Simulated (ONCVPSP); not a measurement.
**titanium (Ti): ONCV pseudisation with PBE, fully relativistic reference atom.**

Input for ONCVPSP 4.0.1:

```
# ATOM AND REFERENCE CONFIGURATION
# atsym  z   nc   nv     iexc    psfile
  Ti 22.00    5    2        4      upf
#
#   n    l    f
    1    0    2.00
    2    0    2.00
    2    1    6.00
    3    0    2.00
    3    1    6.00
    3    2    2.00
    4    0    1.50
#
# PSEUDOPOTENTIAL AND OPTIMIZATION
# lmax
    2
#
#   l,   rc,      ep,       ncon, nbas, qcut
    0    2.50    0.00    5   10    2.60
    1    2.05    0.33    4    8    4.60
    2    1.50    0.00    3    8   12.00
#
# LOCAL POTENTIAL
# lloc, lpopt,  rc(5),   dvloc0
    4    5    0.95    0.00
#
# VANDERBILT-KLEINMAN-BYLANDER PROJECTORs
# l, nproj, debl
    0    2    2.70
    1    2    3.90
    2    2    3.30
#
# MODEL CORE CHARGE
# icmod, fcfact, rcfact
    3    3.50    1.25
#
# LOG DERIVATIVE ANALYSIS
# epsh1, epsh2, depsh
   -2.00    5.00    0.02
#
# OUTPUT GRID
# rlmax, drl
    6.00    0.01
#
# TEST CONFIGURATIONS
# ncnf
    4
# nvcnf
#   n    l    f
    2
    3    2    2.00
    4    0    2.00
#
    2
    3    2    2.00
    4    0    1.00
#
    2
    3    2    2.00
    4    0    0.00
#
    3
    3    2    2.00
    4    0    1.00
    4    1    1.00
#
```

Command:

```bash
oncvpspr.x < Ti.dat > Ti.out
```

Output (shortened: citation, most of the input echo, consistency checks and plot data are left out):

```
[... start of the log left out ...]
         0.00001     0.00027       41.75

Calculating optimized projector #   2

 for l=   0

    Fraction of norm inside rc  0.163591
    Optimizing pswf for qcut=   2.61 a_B^-1,  ecut=   3.40 Ha
    Residual kinetic energy error=  1.93D-01 Ha

    Energy error per electron        Cutoff
         Ha          eV             Ha
         0.01000     0.27211        8.30
         0.00100     0.02721       19.50
         0.00010     0.00272       49.31
         0.00001     0.00027       61.65

   Wellstate for l =  1  n =  5 kap= -2
     eigenvalue =   0.3300
     asymptotic potential =   0.8300
     half-point radius =  6.8799

   Wellstate for l =  1  n =  6 kap= -2
     eigenvalue =   4.2300
     asymptotic potential =   4.7300
     half-point radius =  3.2087

Calculating optimized projector #   1

 for l=   1

    Fraction of norm inside rc  0.078196
    Optimizing pswf for qcut=   4.60 a_B^-1,  ecut=  10.58 Ha
    Residual kinetic energy error=  1.00D-03 Ha
 ERROR pspot:  first pseudo wave function has node,          program will stop
 ERROR pspot: try changing psp parameters for this l
```

The run stopped because the optimised pseudo-wave of the first projector has a node, so the radial equation cannot be inverted for a potential.

The run took about 0.69 s on one core of a shared server CPU.
